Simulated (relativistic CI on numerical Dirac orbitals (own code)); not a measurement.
# Mt4+ (6d5) in a crystal field

Calculated by Dirac-Coulomb-Breit CI, KLI orbitals optimised for each configuration, a model potential for QED, valence Slater integrals scaled by 0.8, one configuration in a parametric crystal field (own radial code).

Field parameters in Wybourne normalisation: D3d B²₀ = −7Dσ, B⁴₀ = −14Dq − 21Dτ, B⁴₃ = −14√(10/7) Dq. The field is a parameter set, without covalency.

S is read from ⟨S²⟩ = S(S + 1).

Powder χT (cm³ K mol⁻¹) by Van Vleck's formula, with temperature-independent terms:

```csv
Field,2 K,5 K,10 K,20 K,50 K,100 K,200 K,300 K
"D3d, 10Dq = 27050, Dσ = -1200, Dτ = 130 cm⁻¹",0.445,0.445,0.446,0.448,0.452,0.46,0.475,0.49
"D3d, 10Dq = 27050, Dσ = 1200, Dτ = 130 cm⁻¹",0.431,0.431,0.432,0.434,0.438,0.446,0.461,0.476
"D3d, 10Dq = 27050, Dσ = 980, Dτ = 130 cm⁻¹",0.434,0.434,0.435,0.436,0.441,0.449,0.464,0.479
"D3d, 10Dq = 27050, Dσ = 760, Dτ = 130 cm⁻¹",0.436,0.437,0.438,0.439,0.444,0.451,0.467,0.482
"D3d, 10Dq = 27050, Dσ = 550, Dτ = 130 cm⁻¹",0.439,0.439,0.44,0.441,0.446,0.454,0.469,0.484
"D3d, 10Dq = 27050, Dσ = 330, Dτ = 130 cm⁻¹",0.441,0.441,0.442,0.444,0.448,0.456,0.471,0.486
"D3d, 10Dq = 27050, Dσ = 110, Dτ = 130 cm⁻¹",0.443,0.443,0.444,0.445,0.45,0.458,0.473,0.488
"D3d, 10Dq = 27050, Dσ = -110, Dτ = 130 cm⁻¹",0.444,0.445,0.445,0.447,0.451,0.459,0.474,0.49
```

Q: For D3d, 10Dq = 27050, Dσ = -110, Dτ = 130 cm⁻¹: what effective moment follows at 300 K?

A: μ_eff = √(8χT) = 1.98 μB. The ground level has S = 0.84; the spin-only moment for S = 1/2 is 1.73 μB. The difference comes from the orbital moment, spin-orbit mixing of terms and temperature-independent paramagnetism, all larger in this ionic model than in covalent complexes.
